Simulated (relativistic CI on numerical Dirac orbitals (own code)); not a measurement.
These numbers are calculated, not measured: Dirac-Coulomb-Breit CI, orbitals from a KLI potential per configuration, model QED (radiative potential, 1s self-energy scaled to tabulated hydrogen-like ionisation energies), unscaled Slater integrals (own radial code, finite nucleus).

The strongest absorption lines from the ground level of an ion, among the configurations computed and to levels below about 3730 eV (vacuum wavelength in nm, gf): 0.47666 (0.053), 0.49007 (0.068), 0.66858 (0.12), 0.71835 (0.22), 3.0405 (1.2), 9.0101 (0.2).

Which ion is it?
A. Ac⁶⁰⁺
B. Ac⁶²⁺
C. Es⁷⁰⁺
D. Ac⁵⁸⁺

A. Ac⁶⁰⁺ has 29 electrons and the ground level 3d¹⁰4s ²S1/2; the strongest line goes to 3d¹⁰4p ²P°3/2. The pattern of lines fixes the number of electrons, and along that sequence the line energies rise steadily with the charge (about as its square where n changes within one kind of shell, about linearly where n is kept but much faster in heavy ions where fine structure, which grows about as Z⁴, sets the gap, and irregularly where shells cross), which fixes Z. Configurations outside the model, such as inner-shell arrays, can give stronger lines. At this charge energies of transitions that change n are usually good to better than 1 %, and those within a shell (Δn = 0) to a few per cent.

LS names give the leading component of a level, which can be under half, so a name can repeat, a term be missing and a line seem to break the LS rules.

Time and hardware: the run behind this took 1.3 s (wall time) on one thread (processor not recorded).
